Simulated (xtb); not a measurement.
B(F)(I)(Me) (CH3BFI), SMILES B(F)(I)C. All values are semi-empirical tight-binding results from xtb (GFN2-xTB unless named), good for trends rather than for accurate numbers. The structure is a stationary point at GFN2-xTB.

A frequency run showed that this geometry is not a minimum.

Computed properties:
```json
{
 "orbital_gap": "4.36 eV",
 "static polarisability (D4 model)": "59.0 bohr³",
 "solvation energy, GFN2-xTB/ALPB(water)": "-2.2 kcal/mol",
 "solvation energy, GFN2-xTB/ALPB(ch2cl2)": "-5.3 kcal/mol"
}
```
